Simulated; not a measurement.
Isolated molecules relaxed with PBE0-D4/def2-TZVP; ΔE leaves out vibrations. CCSD(T)/CBS is the MP2 limit (def2-TZVPP, def2-QZVPP) plus CCSD(T) − MP2 in def2-TZVPP, frozen cores. Functionals use def2-TZVPP. For Se outer-core shells are correlated without core-valence functions, which leaves a few kJ/mol of doubt a bond. Scalar relativity is left out up to krypton. Each species was taken in one conformer, which may not be the lowest. Close contacts that the SMILES don't draw, and that count in the energies: S···Al 2.50 Å in `[OH][AlH][Al]([F])[CH2]S`; Se···Al 2.72 Å in `[OH][AlH][CH2][SeH]`.

Reaction (formal exchange of groups at the Al–Al bond): `[OH][AlH][Al]([F])[CH2]S` + `C[SeH]` → `[OH][AlH][CH2][SeH]` + `[F][AlH][CH2]S`

(1) Is it downhill or uphill in electronic energy at CCSD(T)/CBS, and by how much? (An estimate is asked.)

(2) What do these levels give: LDA (SPW92), PBE0-D4, r2SCAN0-D4, ωB97X-V, PBE0, CCSD/CBS(def2)? (Estimate.)

Largest T1 diagnostic among the species: 0.013.

Answers

(1) The calculation gave: Uphill: ΔE = +16.6 kJ/mol.

(2) The calculation gave: LDA (SPW92) 35.7, PBE0-D4 30.0, r2SCAN0-D4 20.2, ωB97X-V 20.7, PBE0 29.2, CCSD/CBS(def2) 14.4 kJ/mol.

From BLYP to BHLYP (50 % exact exchange), in def2-TZVPP and without D4, ΔE moves by −5.1 kJ/mol. Leaving LDA and LC-ωPBE aside and taking each functional with its dispersion term where it has one, the values, not all of them listed here, spread over 23.8 kJ/mol, from ωB97M-V to PBE-D4.

Wall times of runs on species here (6 to 11 atoms): PBE-D4/def2-TZVPP single point (4 runs), 1.6 to 3.6 s each; r2SCAN0-D4/def2-TZVPP single point (4 runs), 3 to 7.5 s each; MP2/def2-QZVPP single point (4 runs), 9.5 to 26 s each; PBE0-D4/def2-TZVP vibrational analysis (4 runs), 43 s to 2.2 min each. They ran on 2 to 4 threads of Arm Neoverse V1 or Intel Xeon Platinum 8488C (where recorded). Some hosts were shared, so the times are rough. The program was a development build.
